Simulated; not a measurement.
Born–Oppenheimer molecular dynamics of FGe₂H₅ (8 atoms, charge 0, multiplicity 1). It starts at the highest image of a converged band, a first-order saddle point between two minima.

All numbers below come from an electronic-structure code, RKS B3LYP/def2-SVP.

```
ensemble                      : NVE (velocity Verlet)
time step                     : 0.5 fs
steps asked                   : 200
starting velocities drawn for : 100 K
seed                          : 8446
```

Frames 5 fs apart, positions in Å, forces in eV/Å.

Velocities at 0 fs (Å/ps):

```
Ge 0.49 0.50 0.37
Ge 0.22 0.18 -0.01
H -12.48 0.41 3.89
H 1.80 0.28 4.34
H 3.35 11.40 10.11
H 6.44 -12.03 3.51
H -19.52 5.38 5.61
F -1.62 -2.89 -2.82
```

```xyz
8
Properties=species:S:1:pos:R:3:forces:R:3 time_fs=0 energy_less_start_eV=0.000 T=100
Ge -0.345 0.166 0.235 0.00 0.00 0.00
Ge 1.177 -0.047 2.227 0.00 0.00 0.00
H 0.233 -0.542 3.353 0.00 0.00 0.00
H 2.364 -1.026 2.150 0.00 0.00 0.00
H 1.607 1.408 2.476 0.00 0.00 0.00
H 1.403 0.138 0.295 0.00 0.00 0.00
H 0.033 1.179 -0.890 0.00 0.00 0.00
F -0.536 -1.381 -0.605 0.00 0.00 0.00
8
Properties=species:S:1:pos:R:3:forces:R:3 time_fs=5 energy_less_start_eV=0.035 T=55
Ge -0.343 0.168 0.237 0.03 -0.59 -0.04
Ge 1.178 -0.046 2.228 -0.17 0.27 0.44
H 0.190 -0.533 3.356 0.30 0.08 -0.24
H 2.370 -1.024 2.173 -0.04 0.01 0.02
H 1.614 1.433 2.518 -0.14 -0.45 -0.17
H 1.428 0.084 0.309 -0.16 0.15 -0.09
H -0.058 1.211 -0.872 0.13 0.04 -0.14
F -0.544 -1.394 -0.618 0.05 0.50 0.23
8
Properties=species:S:1:pos:R:3:forces:R:3 time_fs=10 energy_less_start_eV=0.054 T=31
Ge -0.340 0.168 0.238 0.00 -0.66 -0.35
Ge 1.178 -0.044 2.229 -0.15 -0.34 -0.02
H 0.202 -0.513 3.317 -0.10 -0.15 0.23
H 2.368 -1.020 2.198 0.00 -0.03 -0.06
H 1.597 1.380 2.524 0.12 0.43 -0.07
H 1.420 0.063 0.301 -0.09 0.19 -0.16
H -0.122 1.244 -0.880 0.13 -0.20 0.07
F -0.551 -1.401 -0.629 0.09 0.76 0.37
8
Properties=species:S:1:pos:R:3:forces:R:3 time_fs=15 energy_less_start_eV=0.037 T=53
Ge -0.337 0.166 0.239 0.08 -0.77 -0.33
Ge 1.178 -0.043 2.231 -0.30 -0.08 0.11
H 0.201 -0.521 3.320 -0.03 -0.08 0.22
H 2.365 -1.023 2.210 0.00 -0.01 -0.16
H 1.602 1.401 2.509 0.04 0.12 -0.10
H 1.392 0.086 0.256 0.07 0.15 -0.18
H -0.154 1.239 -0.878 0.08 -0.09 0.04
F -0.558 -1.399 -0.635 0.05 0.76 0.41
8
Properties=species:S:1:pos:R:3:forces:R:3 time_fs=20 energy_less_start_eV=0.007 T=91
Ge -0.334 0.162 0.238 0.53 -0.81 -0.11
Ge 1.177 -0.043 2.233 -0.65 0.30 0.49
H 0.201 -0.545 3.367 0.36 0.18 -0.17
H 2.360 -1.027 2.184 -0.04 0.04 -0.20
H 1.613 1.446 2.471 -0.14 -0.50 -0.11
H 1.378 0.145 0.168 0.05 0.07 -0.14
H -0.169 1.216 -0.870 -0.07 0.21 -0.11
F -0.563 -1.388 -0.636 -0.04 0.51 0.34
8
Properties=species:S:1:pos:R:3:forces:R:3 time_fs=25 energy_less_start_eV=-0.072 T=193
Ge -0.330 0.155 0.238 1.24 -0.23 -0.26
Ge 1.174 -0.041 2.236 -0.68 -0.27 -0.03
H 0.272 -0.534 3.390 0.05 0.06 0.16
H 2.348 -1.023 2.112 -0.03 0.01 -0.19
H 1.602 1.405 2.411 0.11 0.30 0.07
H 1.371 0.219 0.048 -0.17 -0.02 -0.07
H -0.202 1.232 -0.877 -0.33 0.08 0.17
F -0.570 -1.370 -0.632 -0.19 0.08 0.15
8
Properties=species:S:1:pos:R:3:forces:R:3 time_fs=30 energy_less_start_eV=-0.200 T=358
Ge -0.321 0.147 0.236 1.92 0.37 -0.27
Ge 1.168 -0.040 2.240 -0.63 -0.06 -0.23
H 0.357 -0.508 3.449 -0.08 -0.03 0.33
H 2.329 -1.016 1.994 -0.07 0.01 -0.12
H 1.611 1.414 2.364 0.11 0.19 0.08
H 1.327 0.289 -0.089 -0.24 -0.08 -0.04
H -0.315 1.270 -0.848 -0.62 0.03 0.33
F -0.578 -1.351 -0.627 -0.39 -0.42 -0.08
8
Properties=species:S:1:pos:R:3:forces:R:3 time_fs=35 energy_less_start_eV=-0.510 T=758
Ge -0.305 0.140 0.233 2.31 0.74 -0.27
Ge 1.161 -0.040 2.243 -0.87 0.41 0.43
H 0.436 -0.484 3.567 0.30 0.12 -0.29
H 2.292 -1.005 1.849 -0.12 0.02 0.02
H 1.641 1.454 2.334 -0.10 -0.51 0.01
H 1.233 0.341 -0.238 -0.02 -0.02 -0.10
H -0.575 1.317 -0.742 -0.84 0.01 0.42
F -0.592 -1.338 -0.623 -0.66 -0.78 -0.20
8
Properties=species:S:1:pos:R:3:forces:R:3 time_fs=40 energy_less_start_eV=-1.044 T=1445
Ge -0.283 0.136 0.229 1.59 1.40 -0.79
Ge 1.150 -0.038 2.247 -0.87 -0.13 0.21
H 0.574 -0.438 3.631 0.11 -0.06 -0.16
H 2.231 -0.990 1.708 -0.03 -0.04 0.14
H 1.659 1.403 2.309 0.14 0.17 0.00
H 1.130 0.393 -0.413 0.03 0.23 -0.20
H -1.019 1.348 -0.525 -0.21 -0.77 0.86
F -0.614 -1.334 -0.621 -0.76 -0.82 -0.07
8
Properties=species:S:1:pos:R:3:forces:R:3 time_fs=45 energy_less_start_eV=-1.388 T=1889
Ge -0.255 0.137 0.223 -0.11 1.39 -0.84
Ge 1.137 -0.036 2.251 -0.29 -0.07 -0.54
H 0.734 -0.406 3.666 -0.23 -0.26 0.24
H 2.163 -0.983 1.601 0.14 -0.07 0.28
H 1.705 1.381 2.285 0.17 0.26 -0.01
H 1.025 0.497 -0.627 -0.37 0.34 0.08
H -1.497 1.206 -0.120 1.13 -1.09 0.55
F -0.645 -1.340 -0.620 -0.45 -0.50 0.23
8
Properties=species:S:1:pos:R:3:forces:R:3 time_fs=50 energy_less_start_eV=-1.425 T=1937
Ge -0.228 0.141 0.214 -1.55 0.26 -0.14
Ge 1.123 -0.035 2.254 0.62 0.35 -0.38
H 0.846 -0.427 3.731 -0.28 -0.06 -0.41
H 2.127 -0.993 1.561 0.25 -0.04 0.43
H 1.784 1.402 2.260 -0.18 -0.47 0.05
H 0.837 0.677 -0.821 -0.50 0.24 0.39
H -1.726 0.826 0.404 1.46 -0.26 -0.36
F -0.682 -1.353 -0.616 0.16 -0.02 0.42
8
Properties=species:S:1:pos:R:3:forces:R:3 time_fs=55 energy_less_start_eV=-1.155 T=1589
Ge -0.206 0.147 0.205 -1.93 -1.07 0.59
Ge 1.111 -0.033 2.256 1.43 -0.25 -0.84
H 0.886 -0.465 3.718 -0.53 0.00 -0.24
H 2.149 -1.010 1.621 0.22 0.01 0.44
H 1.832 1.339 2.249 -0.01 0.03 0.17
H 0.538 0.915 -0.927 -0.31 0.11 0.39
H -1.637 0.389 0.852 0.38 0.79 -0.82
F -0.717 -1.365 -0.607 0.76 0.38 0.31
```

Of the whole run (100 fs, mean temperature of the second half 1262 K): The conserved energy stayed within 0.065 meV per atom of its start (net change 0.022 meV per atom), so the integration is sound. The kinetic energy rose, since the run started high on the potential surface and went downhill. A run of 0.1 ps of so small a system gives no equilibrium averages. The orbitals stay closed-shell, which can raise the energy where a bond breaks towards radicals; this wasn't checked here.

Run time: 7.2 min on 2 threads of Arm Neoverse V2, with other jobs on the host, peak memory 0.24 GiB.
